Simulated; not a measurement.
Ra3+, configuration [Hg] 6p5. Method: scalar-relativistic Kohn-Sham, r2SCAN, spin-polarised, spherical densities, finite nucleus; open shells are filled with parallel spins first (spin-orbit coupling, left out, can overturn this in heavy ions); meta-GGA in the generalised Kohn-Sham scheme; Fermi nuclear charge, rms radius 5.7211 fm; computed with a radial shooting solver on a logarithmic mesh with Libxc functionals.

Unscreened Slater integrals over Kohn-Sham orbitals (cm^-1). They are taken over the spin-up orbitals.

integral,value
"F0(6p,6p)",99237
"F2(6p,6p)",54708
"F0(6p,6s)",107300
"G1(6p,6s)",68300
"F0(6p,5d)",120440
"F2(6p,5d)",40638
"G1(6p,5d)",13134
"G3(6p,5d)",12212
"F0(6s,6s)",118940
"F0(6s,5d)",140000
"G2(6s,5d)",25435
"F0(5d,5d)",198630
"F2(5d,5d)",105170
"F4(5d,5d)",71274

Derived for the open shells (J is the average intra-shell exchange parameter used in DFT+U). 6p: J = F2/5 = 10940 cm^-1.

Timing: the run behind this took 0.35 s (wall time) on one thread (processor not recorded).
